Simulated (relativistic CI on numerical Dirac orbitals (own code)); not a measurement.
## Level scheme of Th²⁹⁺

Computed by Dirac-Coulomb-Breit CI, separate exchange-only KLI orbitals for each configuration, model QED, unscaled Slater integrals (own radial code, finite nucleus).

CI space (outside the closed core [Kr] 4d10): 4f14 5s, 4f14 5p, 4f13 5s2, 4f14 5d, 4f12 5s 5p2, 4f14 5f, 4f13 5s 5p, 4f13 5p2, 4f12 5s2 5p, 4f14 5g, 4f12 5s 5d2, 4f13 5p 5d, 4f13 5s 5d, 4f12 5s2 5d, 4f14 6s, 4f12 5s 5p 5d. Levels of other configurations are missing.

The lowest level is 4f14 5s 2S_1/2, with 100 % of that term; Hund's rules for 4f14 5s give 2S with J = 1/2, in agreement.

```tsv
No.	Configuration	Term	J	E (eV)	%	Landé g	jj configuration (%)
1	4f14 5s	2S	1/2	0.000	100	1.999	5s (100)
2	4f14 5p	2P°	1/2	64.292	100	0.662	5p1/2 (100)
3	4f13 5s2	2F°	7/2	125.724	99	1.138	4f7/2^7 (99)
4	4f14 5p	2P°	3/2	126.929	100	1.332	5p3/2 (100)
5	4f13 5s2	2F°	5/2	135.493	99	0.852	4f5/2^5 4f7/2^8 (99)
6	4f13 5s 5p	4D	7/2	182.074	35	1.196	4f7/2^7 5s 5p1/2 (100)
7	4f13 5s 5p	2G	7/2	186.595	34	1.108	4f7/2^7 5s 5p1/2 (98)
8	4f13 5s 5p	2G	9/2	186.882	37	1.188	4f7/2^7 5s 5p1/2 (99)
9	4f13 5s 5p	2D	5/2	187.410	32	1.086	4f7/2^7 5s 5p1/2 (97)
10	4f13 5s 5p	4G	5/2	192.105	57	0.759	4f5/2^5 4f7/2^8 5s 5p1/2 (98)
11	4f13 5s 5p	2D	5/2	196.877	33	1.007	4f5/2^5 4f7/2^8 5s 5p1/2 (98)
12	4f13 5s 5p	2G	7/2	196.906	41	0.990	4f5/2^5 4f7/2^8 5s 5p1/2 (98)
13	4f13 5s 5p	4F	3/2	197.607	48	0.659	4f5/2^5 4f7/2^8 5s 5p1/2 (99)
14	4f14 5d	2D	3/2	227.292	100	0.797	5d3/2 (100)
15	4f14 5d	2D	5/2	238.883	100	1.198	5d5/2 (100)
16	4f13 5s 5p	4G	11/2	244.816	100	1.269	4f7/2^7 5s 5p3/2 (100)
17	4f13 5s 5p	2D	3/2	246.193	69	0.907	4f7/2^7 5s 5p3/2 (97)
18	4f13 5s 5p	4D	5/2	246.724	40	1.152	4f7/2^7 5s 5p3/2 (98)
19	4f13 5s 5p	2F	7/2	247.538	33	1.223	4f7/2^7 5s 5p3/2 (99)
20	4f13 5s 5p	4F	9/2	247.649	58	1.247	4f7/2^7 5s 5p3/2 (100)
21	4f13 5s 5p	4D	1/2	253.331	100	-0.010	4f5/2^5 4f7/2^8 5s 5p3/2 (100)
22	4f13 5s 5p	4D	3/2	255.191	54	0.897	4f5/2^5 4f7/2^8 5s 5p3/2 (97)
23	4f13 5s 5p	2G	9/2	255.578	54	1.136	4f5/2^5 4f7/2^8 5s 5p3/2 (75)
24	4f13 5p2(1S)	2F°	7/2	255.691	35	1.140	4f7/2^7 5p1/2^2 (99)
25	4f13 5s 5p	2D	5/2	256.353	48	1.086	4f7/2^7 5s 5p3/2 (67)
26	4f13 5s 5p	2G	9/2	257.034	84	1.142	4f7/2^7 5s 5p3/2 (75)
27	4f13 5s 5p	4F	5/2	257.442	51	1.087	4f5/2^5 4f7/2^8 5s 5p3/2 (66)
28	4f13 5s 5p	4F	7/2	257.463	33	1.105	4f5/2^5 4f7/2^8 5s 5p3/2 (98)
29	4f13 5s 5p	2F	7/2	258.676	71	1.114	4f7/2^7 5s 5p3/2 (96)
30	4f13 5p2(1S)	2F°	5/2	265.972	39	0.850	4f5/2^5 4f7/2^8 5p1/2^2 (99)
31	4f13 5s 5p	2D	3/2	265.982	76	0.713	4f5/2^5 4f7/2^8 5s 5p3/2 (99)
32	4f13 5s 5p	2G	7/2	266.671	71	0.949	4f5/2^5 4f7/2^8 5s 5p3/2 (98)
33	4f13 5s 5p	2F	5/2	268.391	75	0.874	4f5/2^5 4f7/2^8 5s 5p3/2 (98)
34	4f13 5p2(3P)	4F°	9/2	313.895	57	1.250	4f7/2^7 5p1/2 5p3/2 (99)
35	4f13 5p2(3P)	2F°	5/2	314.935	48	0.988	4f7/2^7 5p1/2 5p3/2 (98)
36	4f13 5p2(1D)	2P°	3/2	315.139	61	1.162	4f7/2^7 5p1/2 5p3/2 (94)
37	4f13 5p2(1D)	2H°	11/2	315.174	64	1.144	4f7/2^7 5p1/2 5p3/2 (96)
38	4f13 5p2(1D)	2D°	5/2	316.158	69	1.204	4f7/2^7 5p1/2 5p3/2 (96)
39	4f13 5p2(3P)	2G°	7/2	316.290	42	1.077	4f7/2^7 5p1/2 5p3/2 (99)
40	4f12(3H) 5p	4G°	11/2	316.374	59	1.198	4f7/2^6 5p1/2 (96)
41	4f12(3H) 5p	2I°	13/2	317.190	44	1.116	4f7/2^6 5p1/2 (96)
42	4f13 5p2(1D)	2F°	7/2	317.290	51	1.227	4f7/2^7 5p1/2 5p3/2 (97)
43	4f13 5p2(1D)	2G°	9/2	317.935	68	1.119	4f7/2^7 5p1/2 5p3/2 (96)
44	4f12(1G) 5p	2F°	7/2	318.167	32	1.192	4f7/2^6 5p1/2 (99)
45	4f12(3F) 5p	2G°	9/2	318.721	35	1.087	4f7/2^6 5p1/2 (99)
46	4f13 5p2(3P)	4F°	3/2	322.670	75	0.516	4f5/2^5 4f7/2^8 5p1/2 5p3/2 (99)
47	4f12(1D) 5p	2D°	3/2	323.406	41	1.049	4f7/2^6 5p1/2 (93)
48	4f12(1D) 5p	2F°	5/2	323.683	46	0.929	4f7/2^6 5p1/2 (93)
49	4f13 5p2(1D)	2P°	1/2	324.481	66	0.461	4f5/2^5 4f7/2^8 5p1/2 5p3/2 (96)
50	4f13 5p2(1D)	2H°	9/2	325.123	60	0.989	4f5/2^5 4f7/2^8 5p1/2 5p3/2 (96)
51	4f13 5p2(3P)	4G°	7/2	325.286	42	1.052	4f5/2^5 4f7/2^8 5p1/2 5p3/2 (100)
52	4f13 5p2(3P)	4G°	5/2	325.694	48	0.806	4f5/2^5 4f7/2^8 5p1/2 5p3/2 (97)
53	4f12(3H) 5p	4I°	11/2	326.091	53	0.992	4f5/2^5 4f7/2^7 5p1/2 (100)
54	4f12(3H) 5p	4G°	9/2	326.308	33	1.045	4f5/2^5 4f7/2^7 5p1/2 (99)
55	4f13 5p2(1D)	2D°	3/2	327.082	61	0.930	4f5/2^5 4f7/2^8 5p1/2 5p3/2 (95)
56	4f13 5p2(1D)	2G°	7/2	327.330	60	0.971	4f5/2^5 4f7/2^8 5p1/2 5p3/2 (96)
57	4f12(3F) 5p	4G°	7/2	327.663	32	1.026	4f5/2^5 4f7/2^7 5p1/2 (99)
58	4f13 5p2(1D)	2F°	5/2	328.070	43	1.050	4f5/2^5 4f7/2^8 5p1/2 5p3/2 (97)
59	4f12(1G) 5p	2H°	9/2	328.287	33	0.999	4f5/2^5 4f7/2^7 5p1/2 (98)
60	4f12(3F) 5p	4F°	5/2	328.455	40	1.126	4f5/2^5 4f7/2^7 5p1/2 (99)
61	4f12(3F) 5p	2F°	7/2	329.238	30	1.059	4f5/2^5 4f7/2^7 5p1/2 (99)
62	4f12(1S) 5p	2P°	1/2	331.873	44	0.673	4f7/2^6 5p1/2 (90)
63	4f12(3P) 5p	4P°	3/2	332.974	27	1.212	4f5/2^5 4f7/2^7 5p1/2 (87)
64	4f12(3F) 5p	4G°	5/2	333.558	28	1.050	4f5/2^5 4f7/2^7 5p1/2 (84)
65	4f12(1I) 5p	2K°	13/2	334.564	72	0.970	4f5/2^5 4f7/2^7 5p1/2 (96)
66	4f12(1I) 5p	2H°	11/2	335.153	63	1.037	4f5/2^5 4f7/2^7 5p1/2 (96)
67	4f12(3P) 5p	4P°	1/2	335.817	54	1.801	4f5/2^5 4f7/2^7 5p1/2 (99)
68	4f12(3H) 5p	4I°	9/2	336.480	46	0.852	4f5/2^4 4f7/2^8 5p1/2 (98)
69	4f12(3P) 5p	4D°	3/2	337.190	48	1.241	4f5/2^5 4f7/2^7 5p1/2 (98)
70	4f12(3H) 5p	2G°	7/2	338.343	40	0.903	4f5/2^4 4f7/2^8 5p1/2 (98)
```

Energies count from the lowest computed level; ° marks odd parity. Percentages are summed over parent terms; the parents shown are those of the largest component, closed shells are left out there. Filled j subshells are mostly left out of the jj labels.

The mean weight of the leading LS term, summed over parents, in these 70 levels is 56 %, and that of the leading jj configuration (from the same eigenvectors) 96 %, so jj coupling describes them better and the LS labels are nominal.

At this charge energies of transitions that change n are usually good to better than 1 %, and those within a shell (Δn = 0) to a few per cent.

LS names give the leading component of a level, which can be under half, so a name can repeat, a term be missing and a line seem to break the LS rules.

Timing: the run behind this took 3.9 s of wall time on one thread (processor not recorded).
